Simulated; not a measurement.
Cf9+, configuration [Hg] 5f7 6p2.

All-electron calculation, Dirac Kohn-Sham, PBE, spin-unpolarised, spherical densities, point nucleus; open shells are shared between the two j in proportion to 2j + 1. Program: a radial shooting solver on a logarithmic mesh with Libxc functionals.

Energy parts (hartree):
| part | energy |
|---|---|
| total | -33087.6299 |
| kinetic | 42273.7530 |
| electron-nucleus | -86597.6755 |
| Hartree | 11771.0206 |
| exchange-correlation | -534.7280 |

Orbitals (lengths in bohr, moments of r in powers of bohr):
orbital      occ.  eigenvalue (hartree)      <r^2>   <1/r>
1s1/2           2             -4982.931  0.0002170   139.0
2s1/2           2             -957.6605   0.003165   35.63
2p1/2           2             -924.9424   0.002151   35.45
2p3/2           4             -731.1459   0.003310   24.53
3s1/2           2             -250.2417    0.02055   12.84
3p1/2           2             -235.4644    0.01835   12.71
3p3/2           4             -190.0618    0.02440   9.808
3d3/2           4             -167.4568    0.01816   9.712
3d5/2           6             -158.6152    0.01974   9.171
4s1/2           2             -69.72424    0.09402   5.503
4p1/2           2             -62.96187    0.09311   5.381
4p3/2           4             -50.74567     0.1192   4.388
4d3/2           4             -40.23530     0.1166   4.214
4d5/2           6             -38.04606     0.1246   4.024
4f5/2           6             -24.20223     0.1140   3.780
4f7/2           8             -23.60189     0.1177   3.708
5s1/2           2             -19.69632     0.3870   2.490
5p1/2           2             -16.94821     0.4140   2.375
5p3/2           4             -13.82154     0.5276   2.001
5d3/2           4              -9.81996     0.6338   1.792
5d5/2           6              -9.34680     0.6774   1.719
6s1/2           2              -6.58972      1.622   1.125
6p1/2    0.666667              -5.66440      1.869   1.037
6p3/2     1.33333              -4.96797      2.340  0.9019
5f5/2           3              -4.88126      1.107   1.320
5f7/2           4              -4.80144      1.144   1.296

The highest occupied level is 5f7/2 at -130.65 eV. Summed over all electrons, <r^2> = 29.90 bohr^2, which gives a Langevin (diamagnetic) susceptibility term of -23.7 x 10^-6 cm^3/mol.

Cost: the calculation behind this took 0.2 s of wall time on one thread (processor not recorded).
